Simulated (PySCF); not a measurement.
Ligand exchange on a metal centre used in film growth or etching (Hf CH3-Br). All species are isolated molecules in the gas phase. One relaxed conformer stands for each flexible species; it need not be the lowest.

Computed with PySCF with TPSSh-D3(BJ)/def2-TZVP // r2SCAN-D4/def2-SVP. 

| species | coordination number |
|---|---|
| 0 of 4 CH3 replaced by Br | 4 |
| 1 of 4 CH3 replaced by Br ([Hf(CH3)3(Br)]) | 4 |
| 2 of 4 CH3 replaced by Br ([Hf(CH3)2(Br)2]) | 4 |
| 3 of 4 CH3 replaced by Br | 4 |
| 4 of 4 CH3 replaced by Br ([Hf(Br)4]) | 4 |
